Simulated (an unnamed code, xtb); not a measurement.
System: CBr (charge 0, doublet). SMILES: [C]Br

Atoms: C1, Br2. Bonds: C1-Br2.

Optimised bond lengths (Å) and angles (degrees) at several levels: GFN1-xTB with xtb; GFN2-xTB with xtb; HF/def2-TZVP with the unnamed code; PBE/def2-TZVP with the unnamed code; wB97X-V/def2-TZVP with the unnamed code.

| coordinate | GFN1-xTB | GFN2-xTB | HF/def2-TZVP | PBE/def2-TZVP | wB97X-V/def2-TZVP |
|---|---|---|---|---|---|
| C1-Br2 | 1.762 | 1.761 | 1.837 | 1.832 | 1.810 |
